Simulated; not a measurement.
Geometry optimisation, RKS B3LYP-D4/6-31G*.

The input (input.yaml):

```yaml
crystal:
  periodic: [false, false, false]
  atoms:
    - { symbol: B, position_ang: [-0.015096, 0.704123, -0.304109] }
    - { symbol: H, position_ang: [-0.017571, -0.532608, 1.755845] }
    - { symbol: C, position_ang: [1.379849, 0.079382, -0.718557] }
    - { symbol: H, position_ang: [1.363522, -1.01666, -0.677223] }
    - { symbol: H, position_ang: [1.593725, 0.340589, -1.765659] }
    - { symbol: H, position_ang: [2.231228, 0.427134, -0.118842] }
    - { symbol: C, position_ang: [-1.385347, 0.108719, -0.807122] }
    - { symbol: H, position_ang: [-1.516712, -0.925736, -0.45983] }
    - { symbol: H, position_ang: [-2.250076, 0.692809, -0.474994] }
    - { symbol: H, position_ang: [-1.405599, 0.058403, -1.905233] }
    - { symbol: O, position_ang: [-0.082769, 1.863159, 0.459348] }
    - { symbol: H, position_ang: [0.801484, 2.17346, 0.706162] }
    - { symbol: H, position_ang: [-0.104038, 0.157725, 1.881715] }
basis:
  gaussian: { orbitals: "6-31G*" }
hamiltonian:
  xc: b3lyp
  dispersion: d4
relax:
  f_tol: 0.03
  max_steps: 50
output:
  orbitals: {}
```

Launched with:

```bash
$ dft run input.yaml --threads 1 --pin off --max-ram 2048MiB --backend cpu --events-out ev --progress --plain --runs-dir out
```

**Question.** Where does it end, and by what steps?

**Answer.** The run converged. The force dipped under the threshold on the way, but the program's further checks kept it going. After 24 steps the energy has fallen by 0.243 eV; H2 moved furthest, 1.87 Å.

| step | energy less start (eV) | largest force component (eV/Å) | accepted |
| --- | --- | --- | --- |
| 0 | 0.0000 | 1.580 | yes |
| 1 | -0.1393 | 0.287 | yes |
| 2 | -0.1910 | 0.202 | yes |
| 3 | -0.2128 | 0.240 | yes |
| 4 | -0.2217 | 0.141 | yes |
| 5 | -0.2239 | 0.236 | yes |
| 6 | -0.2258 | 0.166 | yes |
| 7 | -0.2284 | 0.270 | yes |
| 8 | -0.2316 | 0.156 | yes |
| 9 | -0.2343 | 0.249 | yes |
| 10 | -0.2358 | 0.144 | yes |
| 11 | -0.2381 | 0.043 | yes |
| 12 | -0.2392 | 0.105 | yes |
| 13 | -0.2401 | 0.085 | yes |
| 14 | -0.2411 | 0.046 | yes |
| 15 | -0.2415 | 0.045 | yes |
| 16 | -0.2418 | 0.065 | yes |
| 17 | -0.2421 | 0.060 | yes |
| 18 | -0.2424 | 0.047 | yes |
| 19 | -0.2424 | 0.064 | no |
| 20 | -0.2395 | 0.248 | no |
| 21 | -0.2427 | 0.015 | yes |
| 22 | -0.2429 | 0.012 | yes |
| 23 | -0.2430 | 0.050 | yes |
| 24 | -0.2431 | 0.014 | yes |

```xyz
13
Properties=species:S:1:pos:R:3
B 0.029 0.592 -0.488
H -0.222 -0.124 3.566
C 1.415 0.183 -1.140
H 1.467 -0.901 -1.309
H 1.513 0.643 -2.134
H 2.299 0.473 -0.556
C -1.352 0.128 -1.095
H -1.470 -0.959 -0.973
H -2.210 0.613 -0.619
H -1.401 0.313 -2.177
O -0.024 1.371 0.638
H 0.860 1.604 0.958
H -0.310 0.196 2.900
```

Time of the run: 85 s on 1 thread of Arm Neoverse V1, with other jobs on the host, peak memory 0.15 GiB.
